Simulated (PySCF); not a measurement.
Bonding in GaMe2(OAc)

Species: GaMe2(OAc), C4H9GaO2.
Structure used (PBE0-D3(BJ)/def2-SVP), in Å, numbered top down from 1:
```xyz
16
C4H9GaO2 angstrom
Ga     0.778   -0.012    0.553
C      0.375   -0.042    2.467
H     -0.708    0.048    2.638
H      0.880    0.784    2.990
H      0.719   -0.985    2.918
C      2.453    0.004   -0.458
H      2.254   -0.102   -1.534
H      3.114   -0.819   -0.145
H      2.995    0.949   -0.298
O     -0.624    1.094   -0.442
C     -1.155    0.014   -0.837
C     -2.383    0.027   -1.686
O     -0.629   -1.078   -0.468
H     -2.427    0.946   -2.283
H     -3.262    0.004   -1.024
H     -2.415   -0.864   -2.325
```

Bond orders from the PBE0/pcSseg-1 (pcSseg-2 on Ga) density (PySCF). One conformer (not necessarily the lowest) at the PBE0-D3(BJ)/def2-SVP geometry, without solvent, vibrations or thermal averaging. The calculation is non-relativistic, for gallium too.

Question: Give the Mayer order of every bond between heavy atoms, beside its length.

Answer: 
```
   bond  length (Å)  Mayer order
 Ga1–C2       1.956        1.075
 Ga1–C6       1.957        1.076
Ga1–O10       2.044        0.547
Ga1–O13       2.039        0.551
O10–C11       1.266        1.380
C11–C12       1.493        1.058
C11–O13       1.266        1.376
```

Question: And the bonds to hydrogen?

Answer: C–H: 0.93 to 0.95 (9 bonds).

Question: Sum the orders of all bonds at each heavy atom with more than one neighbour.

Answer: Ga1 3.249, C2 3.877, C6 3.878, O10 1.927, C11 3.814, C12 3.880, O13 1.927. Orders between atoms that aren't bonded are not in these sums.

The Mayer order sums products of elements of PS (density times overlap matrix) between the two atoms' basis functions, so it depends on the basis set.

Run time: the PBE0/pcSseg-1 Ga:pcSseg-2 NMR shielding run behind this (16 atoms in its input) took 1.8 min of wall time on one thread of Intel Xeon at 2.5 GHz, with a peak memory of 1.1 GiB. The host was shared, so the time is rough.
